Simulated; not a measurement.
Reactions of FGa2H3 (`[F][GaH][GaH2]`).

Program: an electronic-structure code. Geometries: PBE0-D4/def2-TZVP. ΔE: electronic, gas phase. CBS: MP2 limit from def2 TZ/QZ plus the TZ coupled-cluster correction, frozen cores. This one scheme is used for every species. For Br, Ga, Se outer-core shells are correlated without core-valence functions, which leaves a few kJ/mol of doubt a bond. Scalar relativity is left out up to krypton. One conformer a species, not always the lowest. Close contacts that the SMILES don't draw, and that count in the energies: Ga···O 2.10 Å in `[CH3][Al]([OH])[Se][GaH2]`.

```tsv
reaction	CCSD(T)/CBS(def2) (kcal/mol)
`[F][GaH][GaH2]` + `[OH][GaH2]` → `[OH][GaH][GaH2]` + `[F][GaH2]`	0.2
`[F][GaH][GaH2]` + `BN[SiH2]NC` → `B[NH][GaH][F]` + `CN[SiH2][GaH2]`	11.5
`[F][GaH][GaH2]` + HBr → `[F][GaH][Br]` + `[GaH3]`	-20.0
`[F][GaH][GaH2]` + dimethyl ether → `CO[CH2][GaH2]` + `[F][GaH2]`	16.8
`[F][GaH][GaH2]` + `B1CN1` → `[GaH2][N]1BC1` + `[F][GaH2]`	?
`[F][GaH][GaH2]` + dimethylamine → `C[N](C)[GaH2]` + `[F][GaH2]`	?
`[F][GaH][GaH2]` + HCl → `[F][GaH][Cl]` + `[GaH3]`	-17.4
`[F][GaH][GaH2]` + `[CH3][Al]([OH])[SeH]` → `[CH3][Al]([OH])[Se][GaH2]` + `[F][GaH2]`	-26.9
`[F][GaH][GaH2]` + H₂O → `[OH][GaH][F]` + `[GaH3]`	?
```

Q: Fill in the missing values. (An estimate is asked.)

A: The calculation gave: `[F][GaH][GaH2]` + `B1CN1` → `[GaH2][N]1BC1` + `[F][GaH2]`: -6.7 kcal/mol; `[F][GaH][GaH2]` + dimethylamine → `C[N](C)[GaH2]` + `[F][GaH2]`: -4.4 kcal/mol; `[F][GaH][GaH2]` + H₂O → `[OH][GaH][F]` + `[GaH3]`: -3.1 kcal/mol.

Largest T1 diagnostic: 0.015, for `[OH][GaH2]`.

Wall times of runs on species here (2 to 14 atoms): PBE0-D4/def2-TZVP relaxation (22 runs), 0.65 to 68 s each on 2 to 4 threads, plus one NVIDIA H100 GPU for 2 of the runs; PBE0-D4/def2-TZVP vibrational analysis (21 runs), 0.8 s to 3.2 min each on 2 to 4 threads, plus one NVIDIA H100 GPU for 2 of the runs. They ran on various AMD EPYC, Arm Neoverse and Intel Xeon processors (where recorded). Some hosts and some GPUs were shared, so the times are rough. The program was a development build.
